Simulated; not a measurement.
## Relative stability

Two relaxed structures of CHBOSe, closed shell (PBE0-D4/def2-TZVP; forces vanish, vibrations not checked).

A:

```xyz
5
angstrom
B 0.5518 -0.2744 0.3292
C -0.9580 -0.5342 0.0073
O -1.2873 -1.3450 -0.8251
Se 2.2162 0.0179 0.6905
H -1.7252 0.0455 0.5629
```

B:

```
5
angstrom
B -0.1325 1.0554 -0.2506
C -0.2966 -0.2902 -0.1132
O -0.6684 -1.5551 -0.1027
Se 0.9965 -1.4104 0.7829
H 0.1010 2.2003 -0.3164
```

Computed with an electronic-structure code (basis: def2-TZVPP); correlated methods freeze the cores. Filled d shells of the heavier atoms are correlated. The def2 sets are not built for correlating such inner shells, so the correlated values are less sure here. B3LYP uses VWN-RPA correlation.

(1) Which structure is lower at CCSD(T), and by how much? (Judge from chemistry; the value comes from the calculation.)

No T1 diagnostic of these runs exceeds 0.017. The restricted Hartree–Fock reference is unstable towards an unrestricted one at one or more of these structures.

Results:

(1) Computed: A, by 384.9 kJ/mol (electronic energy, against the other). By their contacts, A is CHBOSe ([O][CH][B][Se]) and B is CHBOSe ([BH][C]1[O][Se]1).

All methods give the same order:

```csv
method,E(B) − E(A) (kJ/mol)
PBE-D4,352.5
r2SCAN-D4,368.8
PBE0-D4,367.0
B3LYP-D4,368.4
wB97M-V,367.6
HF,422.0
MP2,386.0
CCSD,390.4
CCSD(T),384.9
```

Labels in which every atom is bracketed show which atoms are joined, not bond orders.

For scale, one of the runs: CCSD(T)/def2-TZVPP, 155 basis functions, launched by `dft run in.yaml --threads 2 --pin off --events-out ev --progress --plain --max-ram 4352MiB`. The run took 42 s on 2 CPU threads of an AMD EPYC 7R43 (shared host), with 1.1 GiB of host memory at its peak.
